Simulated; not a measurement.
Two isomers of C4H7B: A = `C#CB(C)C`, B = `BC=C1CC1`.

Gas-phase electronic energies from the program, PBE0-D4/def2-TZVP geometries. CBS: MP2 limit from def2 TZ/QZ plus the TZ coupled-cluster correction, frozen cores. DFT in def2-TZVPP. B3LYP here is the variant with VWN-RPA as its local correlation; programs differ in this.

A:

```xyz
12

C     2.660    0.190   -0.043
C     1.455    0.105   -0.024
B    -0.066   -0.004    0.001
C    -0.748   -1.281   -0.590
C    -0.904    1.165    0.616
H     3.723    0.264   -0.058
H    -1.782   -1.116   -0.901
H    -0.785   -2.015    0.229
H    -0.187   -1.755   -1.396
H    -1.100    1.870   -0.206
H    -0.383    1.733    1.388
H    -1.883    0.845    0.984
```

B:

```xyz
12

B     1.113    1.416    1.282
C     0.484    0.031    1.160
C    -0.130   -0.342    0.035
C    -0.532    0.011   -1.317
C    -0.857   -1.356   -0.715
H     1.050    2.173    0.355
H     1.669    1.764    2.284
H     0.511   -0.695    1.971
H    -1.345    0.718   -1.447
H     0.231    0.061   -2.087
H    -1.887   -1.562   -0.441
H    -0.310   -2.219   -1.081
```

Task: Which is lower in electronic energy at CCSD(T)/CBS, and by how much? (Estimate.)

Result: Computed: A, by 31.1 kcal/mol.

Task: Give E(B) − E(A) in kcal/mol with MP2/def2-TZVPP, HF/def2-TZVPP, PBE-D4, CCSD(T)/def2-TZVPP, r2SCAN-D4, ωB97M-V, B3LYP. (Best estimate.)

Result: Computed: MP2/def2-TZVPP 31.1, HF/def2-TZVPP 30.1, PBE-D4 24.9, CCSD(T)/def2-TZVPP 30.5, r2SCAN-D4 27.2, ωB97M-V 28.5, B3LYP 29.0. None reverses the order clearly.

Largest T1 diagnostic: 0.012.

From PBE to PBE0 (25 % exact exchange), in def2-TZVPP and without D4, E(B) − E(A) moves by −0.8 kcal/mol.

Wall times of runs on species here (12 atoms): PBE-D4/def2-TZVPP single point (2 runs), 1.8 to 3.5 s each; PBE0-D4/def2-TZVPP single point (2 runs), 1.9 to 3.7 s each; wB97M-V/def2-TZVPP single point (2 runs), 7.5 to 15 s each; B97M-V/def2-TZVPP single point, 13 s; CCSD(T)/def2-TZVPP single point (2 runs), 90 s to 3 min each; PBE0-D4/def2-TZVP vibrational analysis, 3.7 min. They ran on 4 threads of Arm Neoverse V2 (where recorded). Some hosts were shared with other jobs. The program was a development build.
